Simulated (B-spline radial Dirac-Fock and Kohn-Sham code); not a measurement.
**Compton profile of Rn²⁵⁺**

System: Rn²⁵⁺ in the configuration [Kr] 4d10 4f14 5s1.

Input of the calculation (task.json; shells as n, l, electrons):

```json
{"items": [{
  "Z": 86,
  "q": 25,
  "cfg": [[1, 0, 2], [2, 0, 2], [2, 1, 6], [3, 0, 2], [3, 1, 6], [3, 2, 10], [4, 0, 2], [4, 1, 6], [4, 2, 10], [4, 3, 14], [5, 0, 1]],
  "A": 222,
  "rrms": 5.6915,
  "do": ["scatter"],
  "s": [0.0, 0.05, 0.1, 0.15, 0.2, 0.25, 0.3, 0.35, 0.4, 0.45, 0.5, 0.6, 0.7, 0.8, 0.9, 1.0, 1.1, 1.2, 1.4, 1.6, 1.8, 2.0, 2.5, 3.0, 3.5, 4.0, 5.0, 6.0],
  "pz": [0, 0.1, 0.2, 0.3, 0.4, 0.5, 0.6, 0.8, 1.0, 1.2, 1.4, 1.6, 1.8, 2.0, 2.5, 3.0, 4.0, 5.0, 7.0, 10.0, 15.0, 20.0, 30.0, 40.0, 60.0, 100.0],
  "hv_scatter": [1000, 2000, 8047.8, 17479.3, 20000, 30000, 50000, 1000000]
}]}
```

Command: `python xray_run.py task.json out`

Model: the impulse approximation on Dirac-Fock orbitals of the configuration average with a finite nucleus. Program: a radial finite-basis atomic code. pz is in atomic units of momentum; subshell profiles are per electron, for a selection of subshells; open shells are spread over both j values by their weights.

```csv
pz,J total,J 3s1/2,J 3p3/2,J 4f7/2,J 5s1/2
0,3.190,0.0643,0.0412,0.0523,0.232
0.3,3.181,0.0642,0.0412,0.0523,0.226
0.4,3.174,0.0641,0.0412,0.0523,0.221
0.5,3.166,0.0640,0.0412,0.0523,0.215
0.6,3.156,0.0639,0.0412,0.0523,0.208
0.8,3.131,0.0635,0.0412,0.0523,0.190
1,3.102,0.0630,0.0412,0.0523,0.170
1.2,3.068,0.0625,0.0412,0.0523,0.149
1.4,3.033,0.0618,0.0412,0.0523,0.127
1.6,2.996,0.0611,0.0412,0.0523,0.107
1.8,2.959,0.0602,0.0412,0.0523,0.0880
2,2.922,0.0593,0.0411,0.0523,0.0720
2.5,2.831,0.0567,0.0410,0.0522,0.0446
3,2.739,0.0536,0.0408,0.0520,0.0331
4,2.522,0.0466,0.0400,0.0510,0.0304
5,2.244,0.0391,0.0385,0.0483,0.0249
7,1.630,0.0247,0.0335,0.0377,0.00724
10,0.9712,0.0107,0.0224,0.0195,0.00397
15,0.4804,0.00500,0.00740,0.00482,0.00109
20,0.2713,0.00473,0.00236,0.00113,0.000378
30,0.1072,0.00175,0.00170,7.53e-05,0.000208
40,0.05085,0.000363,0.00112,7.33e-06,4.13e-05
60,0.01654,0.000155,0.000260,< 1e-6,1.16e-05
100,0.003731,7.16e-05,1.66e-05,< 1e-6,5.59e-06
```

J(0) = 3.190. The 4f7/2 subshell gives the largest part, 13 %.

Mean momentum ⟨p⟩ by subshell (a.u.): 1s1/2 98.3, 2s1/2 35.0, 2p1/2 45.7, 2p3/2 38.2, 3s1/2 17.6, 3p1/2 20.9, 3p3/2 18.7, 3d3/2 22.4, 3d5/2 21.7, 4s1/2 9.31, 4p1/2 10.5, 4p3/2 9.59, 4d3/2 10.8, 4d5/2 10.5, 4f5/2 11.4, 4f7/2 11.3, 5s1/2 5.24.
